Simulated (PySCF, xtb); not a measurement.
C4H10N, SMILES C(C)[N]CC, multiplicity 2. The values are those of a single conformer.

Harmonic wavenumbers (cm⁻¹) from GFN2-xTB (xtb) at its own minimum, in rising order: 34, 42, 176, 197, 220, 425, 433, 764, 781, 899, 990, 1039, 1044, 1073, 1096, 1172, 1186, 1201, 1234, 1315, 1335, 1397, 1398, 1417, 1419, 1481, 1481, 1496, 1497, 2756, 2757, 2796, 2805, 3035, 3035, 3044, 3044, 3058, 3059.

### Question
What does TPSSh-D3(BJ)/def2-SVP (PySCF) give at its own minimum? (Estimate from the structure and the level; the computed values follow.)

### Answer
24, 71, 190, 236, 237, 422, 438, 710, 743, 853, 954, 1008, 1057, 1060, 1081, 1141, 1150, 1263, 1270, 1350, 1380, 1403, 1417, 1425, 1437, 1481, 1481, 1494, 1495, 2922, 2931, 2952, 2960, 3038, 3039, 3126, 3126, 3131, 3131. Paired by order, the mean absolute difference is 42 cm⁻¹ and the zero-point energies are 82.4 and 83.8 kcal/mol.
